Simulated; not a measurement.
`[CH2]1[NH][AlH]1` and `C[N]1[CH2][AlH]1` differ in one atom or group.

PBE0-D4/def2-TZVP geometries, multiplicity 1.

| property | `[CH2]1[NH][AlH]1` |
| --- | --- |
| size of the dipole moment (PBE/def2-TZVPP) / D | 0.62 |
| HOMO–LUMO gap (ωB97M-V/def2-TZVPP) / eV | 9.58 |
| HOMO–LUMO gap (PBE/def2-TZVPP) / eV | 3.70 |
| LUMO energy (PBE/def2-TZVPP) / eV | -1.48 |
| LUMO energy (PBE0/def2-TZVPP) / eV | -0.73 |
| ideal-gas entropy at 298 K and 1 bar (rigid rotor, harmonic PBE0-D4/def2-TZVP) / J/(mol·K) | 270 |

Question: Give the same properties after the change, and the shifts. (Best estimate.)

Answer: The calculation gave: 
| property | `C[N]1[CH2][AlH]1` | shift |
| --- | --- | --- |
| size of the dipole moment (PBE/def2-TZVPP) / D | 0.75 | 0.13 |
| HOMO–LUMO gap (ωB97M-V/def2-TZVPP) / eV | 9.09 | -0.49 |
| HOMO–LUMO gap (PBE/def2-TZVPP) / eV | 3.38 | -0.32 |
| LUMO energy (PBE/def2-TZVPP) / eV | -1.50 | -0.02 |
| LUMO energy (PBE0/def2-TZVPP) / eV | -0.76 | -0.03 |
| ideal-gas entropy at 298 K and 1 bar (rigid rotor, harmonic PBE0-D4/def2-TZVP) / J/(mol·K) | 303 | 33 |

The zero-point energy changes by 73.9 kJ/mol with +9 modes. Dipoles are sizes alone; their direction can turn.

Positive LUMOs are unbound, so they and the gaps depend on the basis.

Wall-clock times of runs on species here (7 to 10 atoms): PBE0-D4/def2-TZVPP single point (2 runs), 1.4 to 2.9 s each; B97M-V/def2-TZVPP single point (2 runs), 4.7 to 12 s each; PBE0-D4/def2-TZVP relaxation (2 runs), 12 to 29 s each; PBE0-D4/def2-TZVP vibrational analysis (2 runs), 42 s to 2.3 min each. They ran on 2 threads of Arm Neoverse V2. The hosts were shared with other jobs. The program was a development build.
